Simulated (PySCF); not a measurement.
A side-by-side comparison of computed properties.

First species: C₅H₄O₃.
Numbering: `[O:1]=[C:2]([OH:3])[c:4]1[cH:5][cH:6][cH:7][o:8]1` (hydrogens: H9 on O3; H10 on C5; H11 on C6; H12 on C7)

Geometry (GFN2-xTB, Å), atoms numbered from 1 in this order:
```xyz
12
C5H4O3 angstrom
O      2.300    1.229   -0.426
C      1.742    0.214   -0.091
O      2.401   -0.898    0.262
C      0.292    0.059   -0.025
C     -0.694    0.976   -0.310
C     -1.915    0.315   -0.082
C     -1.584   -0.949    0.322
O     -0.264   -1.111    0.359
H      3.357   -0.746    0.202
H     -0.539    1.983   -0.637
H     -2.900    0.716   -0.200
H     -2.193   -1.788    0.599
```

Second species: C5H6OS.
Bonds: C1–O2, O2–C3, C3–C4 (aromatic), C4–C5 (aromatic), C5–C6 (aromatic), C6–S7 (aromatic), C3–S7 (aromatic). Hydrogens: H8, H9, H10 on C1; H11 on C4; H12 on C5; H13 on C6.

Levels: PBE0/pcSseg-1 for dipole moment, HOMO energy, LUMO energy and HOMO–LUMO gap; GFN2-xTB for rotational constant A and rotational constant C. Geometries: GFN2-xTB. Each species is one conformer at its optimised geometry, gas phase, non-relativistic unless stated. Electronic properties by PySCF.

Dipoles, sizes and rotational constants follow the conformer. The torsions of the flexible species, by atom-mapped SMILES:
- `[O:1]=[C:2]([OH:3])[c:4]1[cH:5][cH:6][cH:7][o:8]1`: O1–C2–C4–C5 0°, H–O3–C2–O1 0°
- `[CH3:1][O:2][c:3]1[cH:4][cH:5][cH:6][s:7]1`: C1–O2–C3–C4 179°

Question: Which has the higher rotational constant C?

Answer: The second: 1.400 GHz against 1.256 GHz, a difference of 0.144 GHz.

Question: Which of the two has the higher dipole moment, and by how much?

Answer: The first: 2.13 D against 1.12 D, a difference of 1.01 D.

Question: Which of the two has the higher HOMO–LUMO gap, and by how much?

Answer: The second: 6.11 eV against 5.88 eV, a difference of 0.23 eV.

Question: Which has the higher LUMO energy?

Answer: The second: 0.04 eV against -1.34 eV, a difference of 1.38 eV.

Question: Which has the higher HOMO energy?

Answer: The second: -6.07 eV against -7.22 eV, a difference of 1.15 eV.

Question: Which has the higher rotational constant A?

Answer: The first: 5.304 GHz against 4.895 GHz, a difference of 0.409 GHz.

On the first: A dipole of 2.13 D is allowed in Cs, and pure rotational transitions are dipole-allowed. The dipole matches unit charges of opposite sign 0.44 Å apart (1 e·Å = 4.8032 D).

On the second: The dipole matches unit charges of opposite sign 0.23 Å apart (1 e·Å = 4.8032 D).

Two timed runs behind this (PBE0/pcSseg-1 NMR shielding; inputs of 12 to 13 atoms) took 12 s of wall time each, on one thread (processor not recorded).
